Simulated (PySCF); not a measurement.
PySCF input:

```python
from pyscf import gto, scf, dft

mol = gto.M(
    atom='''
    Ca   -0.00000000   -0.00000000   -0.52111138
    O     0.00000000    0.00000000    1.30277845
    ''',
    basis='def2-tzvpd',
    charge=1,
    spin=1,
    symmetry='C2v',
    verbose=4,
)

mf = dft.UKS(mol, xc='m062x').density_fit(auxbasis='def2-universal-jkfit')
mf.grids.level = 4
mf.conv_tol = 1e-9
mf.max_cycle = 100
mf.max_memory = 1500
mf.kernel()
if not mf.converged:
    mf = mf.newton()
    mf.kernel(mf.make_rdm1())
mf.analyze()
```

**Question.** Which total energy does the run end on?

**Answer.** -752.51487 Eh (M06-2X/def2-TZVPD).

This state (charge 1, doublet) is run at the relaxed geometry of the species with charge 0 and multiplicity 1.
